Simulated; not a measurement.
A basis-limit estimate, worked out

An elementary step of CH7BO3, singlet (BH₃O₂ ([OH][BH][OH]) + CH₄O ([CH3][OH]) → CH₅BO₃ ([CH3][O][B]([OH])[OH]) + H₂; bonds formed: B1–O6, H2–H5; bonds broken: B1–H2, H5–O6). “Start” is the structure reached by relaxing down from the saddle towards the reactants; PBE0-D4/def2-TZVP structures. The saddle:

B1  (-0.555, -0.705, 0.173)
H2  (-0.109, -1.557, -0.891)
O3  (-0.789, -1.439, 1.323)
O4  (-1.565, 0.119, -0.288)
H5  (0.669, -0.853, -0.700)
O6  (0.863, -0.010, 0.124)
C7  (0.952, 1.343, -0.312)
H8  (-0.020, -1.911, 1.644)
H9  (-2.387, -0.060, 0.172)
H10  (0.378, 1.504, -1.227)
H11  (0.559, 1.997, 0.466)
H12  (2.004, 1.571, -0.484)
(Å)

Program: an electronic-structure code. Basis: def2-TZVPP and def2-QZVPP. Cores are frozen in the correlated methods.

Energies in eV:

| quantity | saddle | start |
| --- | --- | --- |
| Hartree–Fock, triple zeta (X = 3) | -7928.45049 | -7930.61921 |
| Hartree–Fock, quadruple zeta (X = 4) | -7928.83089 | -7931.01298 |
| MP2 correlation, X = 3 | -28.32922 | -27.56748 |
| MP2 correlation, X = 4 | -30.44452 | -29.68869 |
| CCSD(T) correlation, X = 3 | -30.07395 | -29.38526 |

(1) Work out the barrier at the basis limit: extrapolate Hartree–Fock as E(X) = E∞ + A exp(−7.88 √X) and the MP2 correlation as E(X) = E∞ + B X^−2.97 (the exponents that Neese and Valeev fitted for def2-TZVPP and QZVPP), then add CCSD(T) − MP2 in triple zeta.

The T1 diagnostic stays at or below 0.013.

Answers

(1) Each step is linear, so take the differences first (saddle − start): Hartree–Fock 2.16872 (X = 3) and 2.18209 (X = 4); MP2 correlation -0.76174 and -0.75583; CCSD(T) correlation -0.68869.
Two points give E∞ = E(4) + w [E(4) − E(3)], with w = 1/(exp(7.88 (2 − √3)) − 1) = 0.1377 for Hartree–Fock and w = 1/((4/3)^2.97 − 1) = 0.7407 for the correlation.
Hartree–Fock: 2.18209 + 0.1377 × 0.01337 = 2.1839 eV.
MP2 correlation: -0.75583 + 0.7407 × 0.00591 = -0.7515 eV.
CCSD(T) − MP2: -0.68869 − (-0.76174) = 0.0730 eV.
Sum: 2.1839 + (-0.7515) + 0.0730 = 1.5054 eV, or 34.72 kcal/mol. Plain CCSD(T) in triple zeta gives 1.4800 eV, so the larger basis shifts the result by 0.0254 eV.

The step is the kind of ligand exchange by which a precursor binds to a hydroxyl group, or is hydrolysed, in atomic layer deposition of oxides.

Labels in which every atom is bracketed show which atoms are joined, not bond orders.

For scale, one of the runs: CCSD(T)/def2-TZVPP, 253 basis functions, launched by `dft run in.yaml --threads 8 --pin off --events-out ev --progress --plain --max-ram 19148MiB`. Time: 67 s of wall clock on 8 CPU threads of an Intel Xeon Platinum 8259CL; the host was shared. Peak host memory: 6.1 GiB.
